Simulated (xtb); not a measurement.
CH6AlClOSi, SMILES [O]([SiH3])[Al]([Cl])[CH3]. All values are semi-empirical tight-binding results from xtb (GFN2-xTB unless named), good for trends rather than for accurate numbers. Geometry: GFN2-xTB. The structure was generated by enumeration; whether it is a known compound was not checked. The values are those of a single conformer.

The geometry has at least one imaginary mode, so it is a saddle point at that level.

For metal compounds this method's bond lengths and energies can be far off.

| Property | Result |
|---|---|
| orbital gap | 4.40 eV |
